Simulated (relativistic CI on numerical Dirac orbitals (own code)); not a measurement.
Line list: Forbidden lines, Cn44+

Computed by Dirac-Coulomb-Breit CI, KLI orbitals optimised for each configuration, model QED (radiative potential, 1s self-energy scaled to tabulated hydrogen-like ionisation energies up to Z = 110 and extrapolated), unscaled Slater integrals (own radial code, finite nucleus).

Configurations in the expansion (outside the closed core [Kr] 4d10): 4f¹⁴5s²5p⁶, 4f¹⁴5s²5p⁵5d, 4f¹⁴5s²5p⁵5f, 4f¹⁴5s5p⁶5d, 4f¹⁴5s²5p⁵5g, 4f¹⁴5s5p⁶5f, 4f¹⁴5s²5p⁵6s, 4f¹⁴5s5p⁶5g, 4f¹⁴5s²5p⁵6p, 4f¹⁴5s²5p⁵6d, 4f¹⁴5s5p⁶6s, 4f¹³5s²5p⁶5d, 4f¹⁴5s²5p⁵6f, 4f¹⁴5p⁶5d5f, 4f¹⁴5s5p⁶6p, 4f¹⁴5p⁶5d², 4f¹⁴5p⁵5d³, 4f¹⁴5p⁵5d²5f, 4f¹⁴5p⁵5d²5g, 4f¹⁴5p⁵5d²6s, 4f¹⁴5p⁶5f², 4f¹⁴5p⁵5d5f², 4f¹⁴5p⁵5f³, 4f¹⁴5p⁵5f²5g, 4f¹⁴5p⁵5f²6s, 4f¹⁴5p⁶5g², 4f¹⁴5p⁵5d5g², 4f¹⁴5p⁵5f5g², 4f¹⁴5p⁵5g³, 4f¹⁴5p⁵5g²6s. Double excitations out of closed p, d and f shells are left out; levels of such configurations are missing from the list, as are those of other unlisted configurations, and high levels can miss mixing partners. These lack a partner that the ground configuration has and come out too high: 4f¹⁴5s²5p⁵6p, 4f¹⁴5s²5p⁵6d, 4f¹³5s²5p⁶5d, 4f¹⁴5s²5p⁵6f.

```csv
λ vac (nm),Lower,Upper,Type,A (s⁻¹),gf,Branching (%)
1.7552,4f¹⁴5s²5p⁵5d ³F°4 [6],4f¹³5s²5p⁶5d ³G°5 [84],E2,1.50e+08,7.60e-05,28.4
1.7622,4f¹⁴5s²5p⁵5d ¹D°2 [7],4f¹³5s²5p⁶5d ¹F°3 [83],E2,2.38e+08,7.76e-05,2.9
1.7637,4f¹⁴5s²5p⁵5d ³P°1 [3],4f¹³5s²5p⁶5d ³F°3 [64],E2,2.20e+08,7.17e-05,13.2
1.7659,4f¹⁴5s²5p⁵5d ³F°4 [6],4f¹³5s²5p⁶5d ³H°6 [75],E2,4.60e+08,2.80e-04,46.9
1.7682,4f¹⁴5s²5p⁵5d ³D°2 [5],4f¹³5s²5p⁶5d ³G°4 [65],E2,3.14e+08,1.32e-04,15.5
1.7727,4f¹⁴5s²5p⁵5d ³D°3 [8],4f¹³5s²5p⁶5d ³G°5 [84],E2,2.77e+08,1.44e-04,52.6
1.7735,4f¹⁴5s²5p⁵5d ³F°3 [4],4f¹³5s²5p⁶5d ³H°5 [63],E2,4.40e+08,2.28e-04,54.0
2.0646,4f¹⁴5s5p⁶5d ³D1 [24],4f¹⁴5p⁶5d² ³P1 [114],E2,2.56e+09,4.91e-04,n/a
2.0687,4f¹⁴5s5p⁶5d ³D1 [24],4f¹⁴5p⁶5d² ³P2 [113],E2,1.82e+09,5.83e-04,n/a
2.0770,4f¹⁴5s5p⁶5d ³D2 [25],4f¹⁴5p⁶5d² ³P2 [113],E2,8.74e+08,2.83e-04,n/a
2.0807,4f¹⁴5s5p⁶5d ³D1 [24],4f¹⁴5p⁶5d² ³F3 [112],E2,1.10e+09,4.99e-04,n/a
2.0891,4f¹⁴5s5p⁶5d ³D2 [25],4f¹⁴5p⁶5d² ³F3 [112],E2,1.85e+09,8.46e-04,n/a
2.2143,4f¹⁴5s5p⁶5d ³D2 [25],4f¹⁴5p⁶5d² ³P0 [111],E2,4.06e+09,2.99e-04,n/a
2.2154,4f¹⁴5s5p⁶5d ³D3 [28],4f¹⁴5p⁶5d² ³P1 [114],E2,1.88e+09,4.15e-04,n/a
2.2201,4f¹⁴5s5p⁶5d ³D3 [28],4f¹⁴5p⁶5d² ³P2 [113],E2,1.55e+09,5.74e-04,n/a
2.2340,4f¹⁴5s5p⁶5d ³D3 [28],4f¹⁴5p⁶5d² ³F3 [112],E2,1.15e+09,6.04e-04,n/a
2.2356,4f¹⁴5s5p⁶5d ³D1 [24],4f¹⁴5p⁶5d² ³F2 [110],E2,1.26e+09,4.71e-04,n/a
2.2453,4f¹⁴5s5p⁶5d ³D2 [25],4f¹⁴5p⁶5d² ³F2 [110],E2,2.56e+09,9.67e-04,n/a
2.2602,4f¹⁴5s5p⁶5d ¹D2 [29],4f¹⁴5p⁶5d² ³F3 [112],E2,5.68e+08,3.04e-04,n/a
3.9617,4f¹⁴5s²5p⁵5d ³F°4 [6],4f¹⁴5s²5p⁵6s ³P°2 [22],E2,3.09e+08,3.64e-04,30.7
```

Terms are leading LS components. Brackets give the number of a level in order of energy, since labels repeat. The list gives strong lines, with weight on those to low levels, among the lowest 400 of 5922 levels, so that lines to higher ones, which can be the strongest, are missing. Levels whose partners in the same complex of configurations lie outside the list can be far off, and so can their lines. Rates are taken at the computed energies, electric ones in the length gauge.

At this charge energies of transitions that change n are usually good to better than 1 %, and those within a shell (Δn = 0) to a few per cent.

LS names give the leading component of a level, which can be under half, so a name can repeat, a term be missing and a line seem to break the LS rules.

The run behind this took 6.1 s on one thread of Intel Xeon 6975P-C (Granite Rapids). The host was shared, so the time is rough.
